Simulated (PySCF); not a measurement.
Sb(Me)(TeH)2 (CH5SbTe2), SMILES [TeH][Sb]([CH3])[TeH].

The structure is a stationary point at PBE-D3(BJ)/def2-SVP. The structure was generated by enumeration; whether it is a known compound was not checked. The def2 effective core potentials stand for the cores of Sb, Te; spin–orbit coupling is left out.

Method: PySCF with PBE-D3(BJ)/def2-SVP.

Frequencies are harmonic and unscaled.

```json
[
 {"mode": "1", "ν (cm⁻¹)": "52", "IR (km/mol)": "0.1", "moving atoms (share of kinetic energy)": "Te 78 %, Sb 19 %"},
 {"mode": "2", "ν (cm⁻¹)": "83", "IR (km/mol)": "0.1", "moving atoms (share of kinetic energy)": "H 68 %, C 26 %"},
 {"mode": "3", "ν (cm⁻¹)": "108", "IR (km/mol)": "0.6", "moving atoms (share of kinetic energy)": "C 49 %, H 22 %, Te 14 %, Sb 14 %"},
 {"mode": "4", "ν (cm⁻¹)": "132", "IR (km/mol)": "0.3", "moving atoms (share of kinetic energy)": "H 98 %"},
 {"mode": "5", "ν (cm⁻¹)": "145", "IR (km/mol)": "0.6", "moving atoms (share of kinetic energy)": "H 59 %, C 33 %, Te 9 %"},
 {"mode": "6", "ν (cm⁻¹)": "146", "IR (km/mol)": "0.4", "moving atoms (share of kinetic energy)": "H 98 %"},
 {"mode": "7", "ν (cm⁻¹)": "173", "IR (km/mol)": "1.7", "moving atoms (share of kinetic energy)": "Te 49 %, Sb 48 %"},
 {"mode": "8", "ν (cm⁻¹)": "179", "IR (km/mol)": "20.1", "moving atoms (share of kinetic energy)": "Sb 58 %, Te 37 %"},
 {"mode": "9", "ν (cm⁻¹)": "487", "IR (km/mol)": "10.2", "moving atoms (share of kinetic energy)": "C 73 %, H 16 %, Sb 10 %"},
 {"mode": "10", "ν (cm⁻¹)": "505", "IR (km/mol)": "2.6", "moving atoms (share of kinetic energy)": "H 99 %"},
 {"mode": "11", "ν (cm⁻¹)": "515", "IR (km/mol)": "2.9", "moving atoms (share of kinetic energy)": "H 98 %"},
 {"mode": "12", "ν (cm⁻¹)": "749", "IR (km/mol)": "6.0", "moving atoms (share of kinetic energy)": "H 85 %, C 14 %"},
 {"mode": "13", "ν (cm⁻¹)": "764", "IR (km/mol)": "14.8", "moving atoms (share of kinetic energy)": "H 84 %, C 16 %"},
 {"mode": "14", "ν (cm⁻¹)": "1165", "IR (km/mol)": "1.1", "moving atoms (share of kinetic energy)": "H 84 %, C 16 %"},
 {"mode": "15", "ν (cm⁻¹)": "1377", "IR (km/mol)": "8.8", "moving atoms (share of kinetic energy)": "H 95 %"},
 {"mode": "16", "ν (cm⁻¹)": "1387", "IR (km/mol)": "3.5", "moving atoms (share of kinetic energy)": "H 95 %"},
 {"mode": "17", "ν (cm⁻¹)": "2054", "IR (km/mol)": "3.0", "moving atoms (share of kinetic energy)": "H 99 %"},
 {"mode": "18", "ν (cm⁻¹)": "2055", "IR (km/mol)": "72.2", "moving atoms (share of kinetic energy)": "H 99 %"},
 {"mode": "19", "ν (cm⁻¹)": "2989", "IR (km/mol)": "2.5", "moving atoms (share of kinetic energy)": "H 98 %"},
 {"mode": "20", "ν (cm⁻¹)": "3110", "IR (km/mol)": "0.2", "moving atoms (share of kinetic energy)": "H 90 %, C 10 %"},
 {"mode": "21", "ν (cm⁻¹)": "3112", "IR (km/mol)": "0.2", "moving atoms (share of kinetic energy)": "H 90 %, C 10 %"}
]
```
